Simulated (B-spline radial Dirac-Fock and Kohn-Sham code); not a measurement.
# X-ray scattering factor of Ac

System: atomic actinium, configuration [Rn] 5f1 7s2 (not the ground configuration).

Input of the calculation (task.json; shells as n, l, electrons):

```json
{"items": [{
  "Z": 89,
  "q": 0,
  "cfg": [[1, 0, 2], [2, 0, 2], [2, 1, 6], [3, 0, 2], [3, 1, 6], [3, 2, 10], [4, 0, 2], [4, 1, 6], [4, 2, 10], [4, 3, 14], [5, 0, 2], [5, 1, 6], [5, 2, 10], [5, 3, 1], [6, 0, 2], [6, 1, 6], [7, 0, 2]],
  "A": 227,
  "rrms": 5.6697,
  "do": ["scatter"],
  "s": [0.0, 0.05, 0.1, 0.15, 0.2, 0.25, 0.3, 0.35, 0.4, 0.45, 0.5, 0.6, 0.7, 0.8, 0.9, 1.0, 1.1, 1.2, 1.4, 1.6, 1.8, 2.0, 2.5, 3.0, 3.5, 4.0, 5.0, 6.0],
  "pz": [0, 0.1, 0.14, 0.2, 0.29, 0.42, 0.6, 0.85, 1.2, 1.7, 2.5, 3.5, 5.1, 7.2, 10.0, 15.0, 21.0, 30.0, 43.0, 61.0, 88.0],
  "hv_scatter": [1000, 2000, 17479.3, 30000, 50000, 100000, 500000, 1000000]
}]}
```

Command: `python xray_run.py task.json out`

Level of theory: relativistic Hartree-Fock (Dirac-Fock) wave functions, averaged over the configuration; a radial atomic solver. f₀ is the Fourier transform of the spherical electron density, S the Waller-Hartree incoherent function, and s = sin θ/λ. The electron scattering factor follows from the Mott-Bethe formula f_e = 0.023934 Å⁻¹·(Z − f₀)/s².

```
s (Å⁻¹)      f₀       S  f_e (Å)
      0  89.000   0.000        –
   0.05  86.400   2.880   24.893
    0.1  82.795   6.111   14.852
   0.15  78.574   9.181   11.091
    0.2  74.358  12.156    8.761
   0.25  70.266  15.011    7.174
    0.3  66.391  17.741    6.013
   0.35  62.803  20.255    5.118
    0.4  59.509  22.507    4.411
   0.45  56.476  24.558    3.844
    0.5  53.661  26.500    3.383
    0.6  48.570  30.230    2.688
    0.7  44.112  33.751    2.193
    0.8  40.236  37.011    1.824
    0.9  36.868  39.982    1.540
      1  33.914  42.640    1.318
    1.1  31.281  44.989    1.142
    1.2  28.903  47.074    0.999
    1.4  24.776  50.705    0.784
    1.6  21.426  53.909    0.632
    1.8  18.823  56.837    0.518
      2  16.878  59.539    0.432
    2.5  13.857  65.354    0.288
      3  11.815  69.740    0.205
    3.5   9.931  72.912    0.154
      4   8.251  75.290    0.121
      5   5.990  78.724    0.079
      6   4.907  81.112    0.056
```

f₀ starts at the number of electrons, 89, and has fallen to half at s ≈ 0.69 Å⁻¹. The sum of ⟨r²⟩ over the electrons is 426.4 bohr². It fixes the forward electron scattering factor, f_e(0) = (a₀/3)Σ⟨r²⟩ = 75.210 Å.
